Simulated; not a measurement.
Results of a calculation; reference values are marked as such.
Coherent X-ray form factor from a spherical all-electron density. Code: a radial shooting solver on a logarithmic mesh with Libxc functionals. Model: Dirac Kohn-Sham, PBEsol, spin-unpolarised, spherical densities, point nucleus.

| sin(theta)/lambda (1/angstrom) | f0 (electrons) |
|---|---|
| 0.05 | 96.125 |
| 0.1 | 93.643 |
| 0.15 | 89.927 |
| 0.2 | 85.455 |
| 0.25 | 80.686 |
| 0.3 | 75.968 |
| 0.4 | 67.433 |
| 0.5 | 60.407 |
| 0.6 | 54.670 |
| 0.8 | 45.827 |
| 1 | 39.268 |
| 1.25 | 33.007 |
| 1.5 | 27.981 |
| 2 | 20.403 |

The species is in the configuration that NIST lists as its ground one. Which atom or ion scatters so?

Answer. The fermium ion Fm3+, [Rn] 5f11. Extrapolating in s^2 from the first two rows gives f0(0) = 97.0, near the electron count 97; among species with that count, the fall with angle is slower the higher Z, and the table is that of Z = 100; from so few rows the species is fixed only to a neighbour or two.

The run behind this took 0.26 s of wall time on one thread (processor not recorded).
